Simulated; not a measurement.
Values are calculated unless marked as measured or tabulated.
Correlation energies from several functionals, in hartree. Species: Th4+ [Rn]; Ra2+ [Rn]; Cs4+ [Kr] 4d10 5s2 5p3; Ba+ [Xe] 6s1. Level of theory: non-relativistic Kohn-Sham, PBE, spin-polarised, spherical densities, point nucleus (a radial shooting solver on a logarithmic mesh with Libxc functionals). Every spin shell is full or empty, so the densities are truly spherical. Functionals are evaluated on that one density, not self-consistently.

functional,Th4+,Ra2+,Cs4+,Ba+
PW92,-9.2452,-9.1254,-5.0575,-5.3203
VWN5,-9.2817,-9.1615,-5.0799,-5.3430
PBE,-5.4547,-5.3955,-2.8091,-2.9866
PBEsol,-6.0976,-6.0316,-3.1782,-3.3757
P86,-6.1309,-6.0623,-3.1892,-3.3917
OP (B88),-4.6813,-4.6355,-2.5666,-2.7271
TPSS,-5.4523,-5.3931,-2.8096,-2.9867
SCAN,-5.4774,-5.4160,-2.8063,-2.9877
r2SCAN,-5.4988,-5.4371,-2.8241,-3.0069
B95,-6.8370,-6.7282,-3.4713,-3.6661
Tao-Mo,-5.3392,-5.2781,-2.7182,-2.8890

Run times: 4 timed runs behind this took 0.34 to 0.53 s of wall time each, on one thread of Intel Xeon Platinum 8259CL. The hosts were shared with other jobs, which can slow a run.
